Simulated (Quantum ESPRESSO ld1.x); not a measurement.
Results of a calculation; reference values are marked as such.
Q: Species: Ac LXIX. Configuration: [Ar] 3d3. Level of theory: scalar-relativistic Kohn-Sham, LDA (Slater exchange, Perdew-Zunger correlation), spin-polarised, spherical densities, point nucleus; open shells are filled with parallel spins first (ld1.x of Quantum ESPRESSO 7.5). Some entries of the table are withheld. Estimate them.

| orbital | occ. | eigenvalue (eV) | <r> (bohr) |
|---|---|---|---|
| 1s up | 1 | -112355 | 0.01432 |
| 1s down | 1 | -112354 | 0.01432 |
| 2s up | 1 | -24951.4 | 0.05986 |
| 2s down | 1 | -24932.0 | 0.05983 |
| 2p up | 3 | -21798.2 | 0.05523 |
| 2p down | 3 | -21781.6 | 0.05519 |
| 3s up | 1 | -9560.39 | 0.1481 |
| 3s down | 1 | -9537.17 | 0.1482 |
| 3p up | 3 | -8656.69 | 0.1493 |
| 3p down | 3 | -8633.95 | 0.1495 |
| 3d up | 3 | (1) | 0.1334 |
| 3d down | 0 | (2) | 0.1336 |

A: 
(1) 3d up eigenvalue (eV): -7959.21
(2) 3d down eigenvalue (eV): -7930.97

Cost: the run behind this took 2 s of wall time on one thread (processor not recorded).
